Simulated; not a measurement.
Values are calculated unless marked as measured or tabulated.
Mt, configuration [Rn] 5f14 6d6.5 7s2 7p0.5 (fractional occupations, a model configuration). Level of theory: scalar-relativistic Kohn-Sham, LDA (Slater exchange, Perdew-Wang correlation), spin-polarised, spherical densities, finite nucleus; open shells are filled with parallel spins first (spin-orbit coupling, left out, can overturn this in heavy ions); Fermi nuclear charge, rms radius 6.02 fm (estimated from 0.836 A^(1/3) + 0.57 fm) (a radial shooting solver on a logarithmic mesh with Libxc functionals).

Local quantities along the radius. ELF = 1/(1 + alpha^2) is the electron localisation function; alpha = (tau - tau_W)/tau_unif compares the Pauli kinetic energy density with that of the uniform gas (summed over spins). tau is taken from the large components.

r (bohr)     ELF    alpha
0.0008972  1.000  0.01686
0.001061   1.000  0.01924
0.001256   1.000  0.02223
0.001485   0.999  0.02608
0.001743   0.999  0.03084
0.002062   0.999  0.03748
0.002439   0.998  0.04657
0.002885   0.996  0.05937
0.003413   0.994  0.07791
0.004005   0.989   0.1040
0.004738   0.979   0.1457
0.005604   0.957   0.2117
0.00663    0.908   0.3179
0.00778    0.814   0.4779
0.009203   0.653   0.7296
0.01089    0.473    1.055
0.01288    0.358    1.340
0.01523    0.339    1.397
0.01788    0.411    1.198
0.02115    0.552   0.9013
0.02502    0.684   0.6790
0.02959    0.750   0.5780
0.03501    0.733   0.6031
0.04108    0.627   0.7705
0.0486     0.449    1.108
0.05749    0.349    1.366
0.068      0.418    1.179
0.08044    0.592   0.8308
0.0944     0.691   0.6681
0.1117     0.650   0.7337
0.1321     0.457    1.090
0.1563     0.334    1.411
0.1848     0.464    1.075
0.2169     0.654   0.7268
0.2566     0.700   0.6544
0.3035     0.554   0.8972
0.3591     0.318    1.463
0.4248     0.356    1.345
0.4985     0.578   0.8549
0.5897     0.645   0.7424
0.6975     0.567   0.8734
0.8251     0.473    1.055
0.9761     0.458    1.087
1.145      0.498    1.003
1.355      0.514   0.9727
1.603      0.479    1.043
1.896      0.443    1.122
2.225      0.438    1.133
2.632      0.439    1.129
3.114      0.400    1.226
3.683      0.297    1.537
4.357      0.172    2.192
5.113      0.091    3.154
6.048      0.053    4.225
7.155      0.035    5.277
8.464      0.019    7.202
10.01      0.007    12.12
11.75      0.002    24.76
13.9       0.000    65.45

On this mesh the ELF has minima near r = 0.015, 0.057, 0.16, 0.36, 0.98 bohr, which separate the shells, and maxima near 0.030 (0.75), 0.094 (0.69), 0.26 (0.70), 0.59 (0.64), 1.4 (0.51), 2.6 (0.44).

The calculation behind this took 0.51 s (wall time) on one thread of Arm Neoverse N1. The host was shared with other jobs, which can slow a run.
